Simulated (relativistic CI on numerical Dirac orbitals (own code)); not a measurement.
The 42-electron sequence from Pb⁴⁰⁺ to Md⁵⁹⁺

These numbers are calculated, not measured: Dirac-Coulomb-Breit CI, orbitals from a KLI potential per configuration, a model potential for QED, unscaled Slater integrals (own radial code, finite nucleus).

Configurations in the expansion (outside the closed core [Ar] 3d10): 4s²4p⁶4d⁶, 4s²4p⁶4d⁵5s, 4s²4p⁵4d⁷, 4s4p⁶4d⁷, 4s²4p⁶4d⁵5p, 4s²4p⁶4d⁴5s², 4s²4p⁶4d³5s²5p. Double excitations out of closed p, d and f shells are left out; levels of such configurations are missing from the list, as are those of other unlisted configurations, and high levels can miss mixing partners.

Energies above each ion's lowest level, in eV. Levels are followed by their leading LS label, which can pass from one level to another where the coupling changes.

| Ion | 4s²4p⁶4d⁶ ³F4 | 4s²4p⁶4d⁶ ³P2 | 4s²4p⁶4d⁶ ³P0 | 4s²4p⁶4d⁶ ⁵D3 | 4s²4p⁶4d⁶ ⁵D4 | 4s²4p⁶4d⁶ ⁵D1 | 4s²4p⁶4d⁶ ³G5 |
| --- | --- | --- | --- | --- | --- | --- | --- |
| Pb⁴⁰⁺ | 0 | 3.4377 | 11.924 | 26.723 | 27.685 | 28.964 | 31.722 |
| Bi⁴¹⁺ | 0 | 3.5135 | 12.254 | 28.743 | 29.665 | 31.032 | 33.783 |
| At⁴³⁺ | ? | ? | ? | ? | ? | ? | ? |
| Rn⁴⁴⁺ | 0 | 3.7449 | 13.231 | 35.45 | 36.261 | 37.882 | 40.616 |
| Fr⁴⁵⁺ | 0 | 3.8233 | 13.552 | 37.913 | 38.69 | 40.393 | 43.121 |
| Ra⁴⁶⁺ | 0 | 3.9022 | 13.872 | 40.496 | 41.24 | 43.024 | 45.748 |
| Ac⁴⁷⁺ | 0 | 3.9817 | 14.19 | 43.203 | 43.916 | 45.779 | 48.498 |
| Th⁴⁸⁺ | 0 | 4.0616 | 14.506 | 46.038 | 46.72 | 48.662 | 51.376 |
| Pa⁴⁹⁺ | 0 | 4.1421 | 14.821 | 49.004 | 49.657 | 51.676 | 54.385 |
| Cm⁵⁴⁺ | 0 | 4.5506 | 16.378 | 65.958 | 66.475 | 68.87 | 71.557 |
| Bk⁵⁵⁺ | 0 | 4.6335 | 16.687 | 69.802 | 70.295 | 72.763 | 75.445 |
| Cf⁵⁶⁺ | 0 | 4.7167 | 16.994 | 73.809 | 74.277 | 76.818 | 79.496 |
| Es⁵⁷⁺ | 0 | 4.8003 | 17.301 | 77.982 | 78.427 | 81.04 | 83.713 |
| Fm⁵⁸⁺ | 0 | 4.8842 | 17.607 | 82.326 | 82.748 | 85.433 | 88.1 |
| Md⁵⁹⁺ | 0 | 4.9684 | 17.913 | 86.846 | 87.245 | 90.002 | 92.664 |

Problem. Fill in the row of At⁴³⁺.

Solution. 4s²4p⁶4d⁶ ³F4 0, 4s²4p⁶4d⁶ ³P2 3.6671, 4s²4p⁶4d⁶ ³P0 12.907, 4s²4p⁶4d⁶ ⁵D3 33.103, 4s²4p⁶4d⁶ ⁵D4 33.949, 4s²4p⁶4d⁶ ⁵D1 35.487, 4s²4p⁶4d⁶ ³G5 38.226 (eV).

The lowest level keeps the configuration 4s²4p⁶4d⁶ and J = 4 throughout.

Between Z = 98 and 101 the energy of 4s²4p⁶4d⁶ ³P2 follows a local power law Z^1.7. For orientation: electrostatic splittings inside a shell grow about linearly with the screened charge, excitations that change n as its square, and fine structure as its fourth power; written in Z itself the exponents are larger, since the screened charge grows faster in proportion.

Time and hardware: 15 timed runs behind this needed 0.7 to 0.76 s of wall time each (median 0.72 s), on one thread of AMD EPYC 7R43 (Zen 3). The hosts were shared with other jobs.
